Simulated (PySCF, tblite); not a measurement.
Isomers of C6H10FPSi, one GFN2-xTB conformer each. Single-point energies are computed at PBE0/pcSseg-1 (PySCF, gas phase, no added dispersion term), electronic only.

```
                  SMILES  GFN2-xTB relative energy (kJ/mol)
C#C[C@@H]1CCC[Si@@]1(F)P                                0.0
 Cc1c(F)[pH]c([SiH3])c1C                               32.4
```

Conformers: `[CH:1]#[C:2][C@@H:3]1[CH2:4][CH2:5][CH2:6][Si@@:7]1([F:8])[PH2:9]` with C6–Si7–P9–H -80° and -172°, C2–C3–C4–C5 -162°, C3–C4–C5–C6 52°, C4–C5–C6–Si7 -38°, C5–C6–Si7–F8 126°.

Question: What does PBE0/pcSseg-1 give for the same structures?

Answer: 
```csv
SMILES,PBE0/pcSseg-1 E (Eh),PBE0/pcSseg-1 (kJ/mol),GFN2-xTB (kJ/mol),point group
C#C[C@@H]1CCC[Si@@]1(F)P,-964.66317,0.0,0.0,C1
Cc1c(F)[pH]c([SiH3])c1C,-964.61602,123.8,32.4,–
```

Both levels put the same isomer lowest. As drawn, the lower has an Si–F bond, which the higher lacks.

Question: Which frontier levels, dipoles and rotational constants go with these structures?

Answer: 
```
                  SMILES  HOMO (eV, PBE0/pcSseg-1)  LUMO (eV)  dipole (D)       A, B, C (MHz)
C#C[C@@H]1CCC[Si@@]1(F)P                     -7.24       0.36        1.51  1352, 977.1, 741.2
 Cc1c(F)[pH]c([SiH3])c1C                     -6.49      -1.18        2.09  1747, 900.5, 605.7
```

Question: What happens when harmonic zero-point energies from GFN2-xTB frequencies are added?

Answer: 
```tsv
SMILES	ZPE (kJ/mol)	electronic (kJ/mol)	with ZPE (kJ/mol)
C#C[C@@H]1CCC[Si@@]1(F)P	368.6	0.0	0.0
Cc1c(F)[pH]c([SiH3])c1C	351.0	123.8	106.2
```

The zero-point energies span 17.6 kJ/mol. The order is unchanged.

Wall times with 19 atoms in the input, where recorded: PBE0/pcSseg-1 NMR shielding in PySCF (2 runs), 56 s to 2.1 min each. They ran on one thread of Arm Neoverse V2 (where recorded). Each time covers all that its run computed. Some hosts were shared with other jobs.
